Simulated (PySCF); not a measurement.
Isomers of C5H13NSSi, mass 147.054 u with the commonest isotopes. Method: PBE0/pcSseg-1 in PySCF (dipole) on a GFN2-xTB geometry, gas phase. One conformer each, none proved a minimum here; rigid rotors.

Question: Order these by rotational constant A, largest first.
A. `[CH2:1]=[CH:2][CH2:3][CH2:4][N:5]([CH3:6])[SiH2:7][SH:8]` with C1–C2–C3–C4 75°, C2–C3–C4–N5 67°, C3–C4–N5–C6 -81°, C4–N5–Si7–S8 39°, N5–Si7–S8–H 60°
B. `[CH2:1]=[C:2]([CH2:3][N:4]([CH3:5])[CH3:6])[S:7][SiH3:8]` with C1–C2–C3–N4 -134°, C2–C3–N4–C5 -173°, C1–C2–S7–Si8 172°
C. `[H]/[N:4]=[C:3](/[CH2:2][CH3:1])[CH2:5][CH2:6][S:7][SiH3:8]` with C1–C2–C3–N4 4°, C2–C3–C5–C6 -116°, C3–C5–C6–S7 67°, C5–C6–S7–Si8 -94°
D. `[CH2:1]=[CH:2][CH2:3][C@@H:4]([CH3:5])[NH:6][SiH2:7][SH:8]` with C1–C2–C3–C4 -122°, C2–C3–C4–C5 66°, C3–C4–N6–Si7 152°, C4–N6–Si7–S8 -179°, N6–Si7–S8–H 53°
E. `[CH3:1][C@H:2]([NH:3][SiH2:4][SH:5])[CH:6]1[CH2:7][CH2:8]1` with C1–C2–N3–Si4 89°, C2–N3–Si4–S5 177°, N3–Si4–S5–H -53°, C1–C2–C6–C7 -157°

Answer: D (4163 MHz), E (2782 MHz), A (2695 MHz), C (1798 MHz), B (1701 MHz).

Question: Order these by radius of gyration √(Σ m r²/M), smallest first.
A. `[CH2:1]=[C:2]([CH2:3][N:4]([CH3:5])[CH3:6])[S:7][SiH3:8]` with C1–C2–C3–N4 -134°, C2–C3–N4–C5 -173°, C1–C2–S7–Si8 172°
B. `[CH2:1]=[CH:2][CH2:3][CH2:4][N:5]([CH3:6])[SiH2:7][SH:8]` with C1–C2–C3–C4 75°, C2–C3–C4–N5 67°, C3–C4–N5–C6 -81°, C4–N5–Si7–S8 39°, N5–Si7–S8–H 60°
C. `[CH3:1][C@H:2]([NH:3][SiH2:4][SH:5])[CH:6]1[CH2:7][CH2:8]1` with C1–C2–N3–Si4 89°, C2–N3–Si4–S5 177°, N3–Si4–S5–H -53°, C1–C2–C6–C7 -157°
D. `[CH2:1]=[CH:2][CH2:3][C@@H:4]([CH3:5])[NH:6][SiH2:7][SH:8]` with C1–C2–C3–C4 -122°, C2–C3–C4–C5 66°, C3–C4–N6–Si7 152°, C4–N6–Si7–S8 -179°, N6–Si7–S8–H 53°
E. `[H]/[N:4]=[C:3](/[CH2:2][CH3:1])[CH2:5][CH2:6][S:7][SiH3:8]` with C1–C2–C3–N4 4°, C2–C3–C5–C6 -116°, C3–C5–C6–S7 67°, C5–C6–S7–Si8 -94°

Answer: A (2.034 Å), E (2.202 Å), B (2.391 Å), C (2.550 Å), D (2.767 Å).

Question: Order these by dipole moment, smallest first.
A. `[CH2:1]=[CH:2][CH2:3][C@@H:4]([CH3:5])[NH:6][SiH2:7][SH:8]` with C1–C2–C3–C4 -122°, C2–C3–C4–C5 66°, C3–C4–N6–Si7 152°, C4–N6–Si7–S8 -179°, N6–Si7–S8–H 53°
B. `[CH2:1]=[C:2]([CH2:3][N:4]([CH3:5])[CH3:6])[S:7][SiH3:8]` with C1–C2–C3–N4 -134°, C2–C3–N4–C5 -173°, C1–C2–S7–Si8 172°
C. `[CH3:1][C@H:2]([NH:3][SiH2:4][SH:5])[CH:6]1[CH2:7][CH2:8]1` with C1–C2–N3–Si4 89°, C2–N3–Si4–S5 177°, N3–Si4–S5–H -53°, C1–C2–C6–C7 -157°
D. `[H]/[N:4]=[C:3](/[CH2:2][CH3:1])[CH2:5][CH2:6][S:7][SiH3:8]` with C1–C2–C3–N4 4°, C2–C3–C5–C6 -116°, C3–C5–C6–S7 67°, C5–C6–S7–Si8 -94°
E. `[CH2:1]=[CH:2][CH2:3][CH2:4][N:5]([CH3:6])[SiH2:7][SH:8]` with C1–C2–C3–C4 75°, C2–C3–C4–N5 67°, C3–C4–N5–C6 -81°, C4–N5–Si7–S8 39°, N5–Si7–S8–H 60°

Answer: D (1.57 D), E (2.12 D), A (2.35 D), C (2.64 D), B (4.08 D).

| SMILES | point group | Ia (u·Å²) | Ib (u·Å²) | Ic (u·Å²) | κ | μa (D) | μb (D) | μc (D) |
| --- | --- | --- | --- | --- | --- | --- | --- | --- |
| [H]/N=C(/CC)CCS[SiH3] | C1 | 281.15 | 516.02 | 628.55 | -0.65 | 0.01 | 1.48 | 0.52 |
| C=C(CN(C)C)S[SiH3] | C1 | 297.05 | 366.12 | 553.36 | 0.19 | 3.20 | 2.52 | 0.17 |
| C[C@H](N[SiH2]S)C1CC1 | C1 | 181.68 | 814.28 | 916.68 | -0.94 | 2.63 | 0.14 | 0.27 |
| C=CCCN(C)[SiH2]S | C1 | 187.52 | 698.35 | 795.58 | -0.91 | 1.56 | 1.21 | 0.76 |
| C=CC[C@@H](C)N[SiH2]S | C1 | 121.39 | 1040.92 | 1090.13 | -0.99 | 2.35 | 0.03 | 0.04 |

Timing: 5 timed runs behind this (PBE0/pcSseg-1 NMR shielding; inputs of 21 atoms) needed 41 s to 1.8 min of wall time each (median 77 s), on one thread of various Arm Neoverse and Intel Xeon processors. The hosts were shared, so the times are rough.
